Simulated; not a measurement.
Spin states of [Ti(OH)3]+ ([OH][Ti+]([OH])[OH]). Each multiplicity (1, 3) was relaxed separately from this start (or a copy with other small noise):

```xyz
7

Ti     0.0169    -0.0015    -0.0106
O      1.5167    -0.2343    -0.6349
H      2.3384    -0.3933    -1.0383
O     -0.4210    -0.7329     1.4714
H     -0.6914    -1.0945     2.3062
O     -1.1036     0.9414    -0.7776
H     -1.6560     1.5151    -1.3162
```

Charge 1. Energies are electronic, without zero-point terms. Only these multiplicities were tried. The multiplicity alone is fixed; the spatial state is the one that the search reached.

Question: Give the order of the spin states from PBE0/def2-TZVP (unrestricted).

Answer: Singlet < triplet. The singlet lies lowest; the triplet follows 70.2 kcal/mol above it.

```tsv
state	ΔE (kcal/mol)	<S²>	point group	bonding	Hessian
singlet	0.0	0.00	C3	same bonds, pyramidal, angles summing to 347°	minimum
triplet	70.2	2.01	Cs	same bonds, pyramidal, angles summing to 349°	minimum
```

- singlet: distances Ti1–O2 1.727 Å, Ti1–O4 1.727 Å, Ti1–O6 1.727 Å; angles at Ti1 116, 116, 116°.
- triplet: distances Ti1–O2 1.757 Å, Ti1–O4 2.119 Å, Ti1–O6 1.757 Å; angles at Ti1 106, 106, 137°.
